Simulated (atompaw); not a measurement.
Building the PAW (atompaw) potential for osmium (PBE, scalar-relativistic).

atompaw 4.2.0.5 was run on this input:

```
Os 76
GGA-PBE scalarrelativistic loggrid 2001 logderivrange -3 5 201
6 6 5 4 0 0
6 0 1
6 1 1
5 2 6
0 0 0
c
c
c
c
c
v
c
c
c
c
v
c
c
v
c
2
2.70 1.95 2.70 1.60
y
1.4
n
y
1
n
y
3.65
n
custom rrkj vanderbiltortho sinc
bessel
1.90
2.70
2.70
2.70
2.70
2.45
PWSCFOUT
UPFDX 0.0125d0 UPFXMIN -7.d0 UPFZMESH 76.d0
END
```

Command:

```bash
atompaw < Os.input > Os.log
```

The program printed (summary file):

```
[... start of the log left out ...]
   Valence                  :     -696.54062792442789

 PAW parameters:
       lmax =            2
         rc =    2.7154392568017407
        irc =         1507
   rc_shape =    1.9546756950187372
    rc_vloc =    2.7154392568017407
    rc_core =    1.6025796354393920
   Vloc: truncated form - Vps(r)=A.sin(qr)/r for r<rc
   Projector type: RRKJ pseudization + Vanderbilt ortho.
   Sinc^2 compensation charge shape zeroed at   1.9547E+00

 Number of basis functions     6
 No.   n  nodes  l      Energy         Cp coeff         Occ
  1    6    5    0   -0.5410216E+00 -0.3986680E+00  0.1000000E+01
  2  999    6    0    0.1400000E+01  0.1187833E-02  0.0000000E+00
  3    6    4    1   -0.1556935E+00  0.3601440E+03  0.1000000E+01
  4  999    5    1    0.1000000E+01  0.2291182E+02  0.0000000E+00
  5    5    2    2   -0.5819069E+00  0.3413489E+01  0.6000000E+01
  6  999    3    2    0.3650000E+01 -0.4064054E+01  0.0000000E+00

 Eigenvalues of overlap operator (in the basis of projectors):
    1       -1.05514382E-03
    2        3.81405536E-01
    3        4.79851501E-01
    4        7.80612311E-01
    5        5.56401330E+01
    6        3.45049323E+02

The overlap operator has at least one negative eigenvalue!
It might be not positive definite...
Program is stopping.
This probably means that your projectors are too similar
or that your PAW basis is incomplete.
Advice: try to change your input parameters (f.i. : reference energies).
```

The run stopped because the overlap operator built from these waves and projectors is not positive definite.

The run took about 9.8 s on one core of a shared server CPU.
